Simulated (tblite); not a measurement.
Q: Give a GFN2-xTB geometry of `CC(C)/C=N\N(CC)[SiH3]`.

A: 
```
atom  x, y, z in Å
C1    -3.318    0.883    0.412
C2    -2.586   -0.312    1.011
N3    -1.246   -0.460    0.459
Si4   -1.052   -1.280   -1.066
N5    -0.380    0.234    1.220
C6     0.839    0.490    1.018
C7     1.798    0.166   -0.097
C8     2.722   -0.971    0.345
C9     2.611    1.413   -0.446
H10   -4.297    0.995    0.871
H11   -2.743    1.790    0.585
H12   -3.442    0.748   -0.660
H13   -3.151   -1.228    0.828
H14   -2.475   -0.173    2.089
H15   -0.867   -0.351   -2.188
H16    0.058   -2.227   -0.964
H17   -2.308   -2.006   -1.248
H18    1.282    1.053    1.834
H19    1.247   -0.150   -0.986
H20    3.268   -0.686    1.242
H21    3.442   -1.204   -0.438
H22    2.146   -1.868    0.565
H23    1.953    2.223   -0.756
H24    3.185    1.747    0.416
H25    3.303    1.200   -1.258
```

Any rigid rotation of these coordinates is as good. Atoms count from 1 in this order. The C–C distances run from 1.505 Å (C6–C7, drawn single) to 1.531 Å (C7–C8, drawn single), a spread of 0.026 Å. N3 (silicon-bound nitrogen) is planar (angles 131.8°, 118.8° and 108.9°, sum 359.6°, 0.06 Å off the plane of its three neighbours). Of the pairs four or more bonds apart, Si4···H19 is among the closest relative to their van der Waals radii: 2.56 Å, 78 % of the sum of Bondi's values. The 2 C–N bonds span 1.263 Å (N5=C6, drawn double) to 1.457 Å (C2–N3, drawn single), a spread of 0.194 Å.

Bonds between heavy atoms (Å): C1–C2 1.524, C2–N3 1.457, N3–Si4 1.742, N3–N5 1.346, N5=C6 1.263, C6–C7 1.505, C7–C8 1.531, C7–C9 1.529.

Computed geometry: GFN2-xTB, gas phase.

Point group: C1 (no symmetry element, even within 0.4 Å). Its GFN2-xTB frequencies are all real (lowest 32 cm⁻¹). The numbers are those of one conformer (C1–C2–N3–Si4 -83°, C2–N3–N5–C6 -171°, N5–C6–C7–C8 -103°).

Wall-clock times with 25 atoms in the input: GFN2-xTB harmonic vibrations run, 1.3 s; GFN2-xTB geometry optimisation, 2.2 s. They ran on one thread of Arm Neoverse V1. This isn't a like-for-like benchmark. The hosts were shared with other jobs, which can slow a run.
